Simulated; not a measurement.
All-electron atom: Es2.5+ in [Hg] 5f(up 5.5, down 5.5) 6p(up 3, down 2.5) (fractional occupations, a model configuration).

Method: scalar-relativistic Kohn-Sham, r2SCAN, spin-polarised, spherical densities, finite nucleus; meta-GGA in the generalised Kohn-Sham scheme; Fermi nuclear charge, rms radius 5.85 fm (estimated from 0.836 A^(1/3) + 0.57 fm); computed with a radial shooting solver on a logarithmic mesh with Libxc functionals.

Energy parts (hartree):
total: -33797.0705
kinetic: 41074.0266
electron-nucleus: -86709.4378
Hartree: 12378.0240
exchange-correlation: -539.6833

Orbitals (lengths in bohr, moments of r in powers of bohr):
orbital  occ.  eigenvalue (hartree)      <r>   <1/r>       <r^4>
1s up       1             -5113.937  0.01220   140.8   1.313e-07
1s down     1             -5113.936  0.01220   140.8   1.313e-07
2s up       1             -986.1941  0.05114   33.28  0.00001729
2s down     1             -986.1938  0.05114   33.28  0.00001729
2p up       3             -796.4564  0.04873   26.56  0.00001709
2p down     3             -796.4556  0.04873   26.56  0.00001709
3s up       1             -255.8742   0.1321   12.18   0.0006068
3s down     1             -255.8739   0.1321   12.18   0.0006068
3p up       3             -203.9352   0.1381   10.32   0.0007704
3p down     3             -203.9348   0.1381   10.32   0.0007704
3d up       5             -163.7399   0.1263   9.472   0.0006029
3d down     5             -163.7394   0.1263   9.472   0.0006029
4s up       1             -68.75815   0.2840   5.331     0.01180
4s down     1             -68.75713   0.2840   5.331     0.01179
4p up       3             -51.79743   0.3089   4.600     0.01702
4p down     3             -51.79642   0.3089   4.600     0.01702
4d up       5             -36.40576   0.3195   4.147     0.02101
4d down     5             -36.40462   0.3195   4.147     0.02100
4f up       7             -20.76484   0.3101   3.804     0.02169
4f down     7             -20.76373   0.3101   3.804     0.02169
5s up       1             -16.33272   0.5800   2.447      0.1970
5s down     1             -16.32978   0.5800   2.447      0.1971
5p up       3             -10.94615   0.6562   2.087      0.3318
5p down     3             -10.94426   0.6562   2.087      0.3317
5d up       5              -5.69765   0.7589   1.754      0.6455
5d down     5              -5.69545   0.7586   1.754      0.6433
5f up     5.5              -0.93481    1.124   1.189       5.090
5f down   5.5              -0.92723    1.122   1.192       5.062
6s up       1              -2.95587    1.280   1.037       4.821
6s down     1              -2.93762    1.278   1.039       4.794
6p up       3              -1.69666    1.597  0.8066       12.17
6p down   2.5              -1.67579    1.598  0.8064       12.27

The highest occupied level is 5f down at -25.231 eV. Summed over all electrons, <r^2> = 50.53 bohr^2, which gives a Langevin (diamagnetic) susceptibility term of -40 x 10^-6 cm^3/mol. The density falls to 0.001 e/bohr^3 at r = 3.42 bohr. The spin density at the nucleus is -13.92 e/bohr^3 (1s -1.92, 2s 0.99, 3s 1.55, 4s 0.96, 5s 3.43, 6s -18.93).

Run time: the run behind this took 0.42 s of wall time on one thread (processor not recorded).
